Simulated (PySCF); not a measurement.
# How a change of structure moves an absorption spectrum

Method: TDDFT wB97X-D/def2-SVPD, vertical, gas phase, core orbitals frozen in the response, def2 core potentials past Kr in PySCF. Geometries: PBE0-D3(BJ)/def2-SVP; one conformer of each isolated species. Triplets are in the Tamm–Dancoff approximation. Atoms past krypton carry core potentials; spin–orbit coupling is left out.

Parent: AlMe3 (`[CH3][Al]([CH3])[CH3]`), with lowest singlet excitation energy 5.87 eV, HOMO energy -9.46 eV, lowest triplet energy 5.61 eV, LUMO energy 1.29 eV. Its spectrum: 5.87 eV (f 0.000 summed over 2 states); 6.82 eV (f 0.235 summed over 2 states); 8.23 eV (f 0.000); 8.42 eV (f 0.060 summed over 2 states); 8.47 eV (f 0.000).

Shifts from the parent:

```
                         change                       SMILES  Δ S1 (eV)  Δ HOMO (eV)  Δ T1 (eV)  Δ LUMO (eV)
 ligand (all three): Me to SiH3     [SiH3][Al]([SiH3])[SiH3]      -2.30        +0.39      -2.51        -2.23
ligand (all three): Me to vinyl     C=[CH][Al]([CH]=C)[CH]=C      -0.78        -0.14      -1.53        -1.14
  ligand (all three): Me to NCO  O=C=[N][Al]([N]=C=O)[N]=C=O      +0.36        -1.33      +0.52        -1.26
  ligand (all three): Me to CCH        C#[C][Al]([C]#C)[C]#C      -0.95        -0.50      -1.10        -1.68
  ligand (all three): Me to OMe           C[O][Al]([O]C)[O]C      +0.69        -0.40      +0.80        -0.19
  ligand (all three): Me to SMe           C[S][Al]([S]C)[S]C      -0.34        +0.64      -0.31        -0.39
```

Task: Predict the same shifts for this change: ligand (all three): Me to I (`[I][Al]([I])[I]`).

Result: Δ lowest singlet excitation energy -0.99 eV, Δ HOMO energy +0.01 eV, Δ lowest triplet energy -1.00 eV, Δ LUMO energy -1.71 eV. Spectrum: 4.88 eV (f 0.000); 4.91 eV (f 0.000); 5.26 eV (f 0.000 summed over 2 states); 5.40 eV (f 0.001 summed over 4 states); 5.67 eV (f 0.346 summed over 2 states). S1 falls most with ligand (all three): Me to SiH3 (-2.30 eV), and it rises most with ligand (all three): Me to OMe (+0.69 eV). S1 is simply the lowest singlet of each species and needn't be the same kind of state throughout. Over these 7 changes the shifts of S1 and of the HOMO–LUMO gap correlate with r = 0.98.

Lowest levels of each derivative:
- `[I][Al]([I])[I]`: 4.88 eV (f 0.000); 4.91 eV (f 0.000); 5.26 eV (f 0.000 summed over 2 states)
- `[SiH3][Al]([SiH3])[SiH3]`: 3.57 eV (f 0.000); 3.59 eV (f 0.000); 5.98 eV (f 0.000)
- `C=[CH][Al]([CH]=C)[CH]=C`: 5.09 eV (f 0.001); 5.14 eV (f 0.000); 5.90 eV (f 0.073)
- `O=C=[N][Al]([N]=C=O)[N]=C=O`: 6.23 eV (f 0.000); 6.75 eV (f 0.000); 6.76 eV (f 0.000)
- `C#[C][Al]([C]#C)[C]#C`: 4.92 eV (f 0.000); 5.18 eV (f 0.000 summed over 2 states); 5.53 eV (f 0.121 summed over 2 states)
- `C[O][Al]([O]C)[O]C`: 6.56 eV (f 0.000 summed over 2 states); 6.99 eV (f 0.000); 7.03 eV (f 0.022 summed over 2 states)
- `C[S][Al]([S]C)[S]C`: 5.53 eV (f 0.000 summed over 2 states); 5.68 eV (f 0.001); 5.96 eV (f 0.002)

Timing: 8 timed runs behind this (TDDFT wB97X-D/def2-SVPD; inputs of 4 to 16 atoms) took 20 s to 3.2 min of wall time each (median 65 s), on one thread of Arm Neoverse V1 or Arm Neoverse V2. The hosts were shared with other jobs.
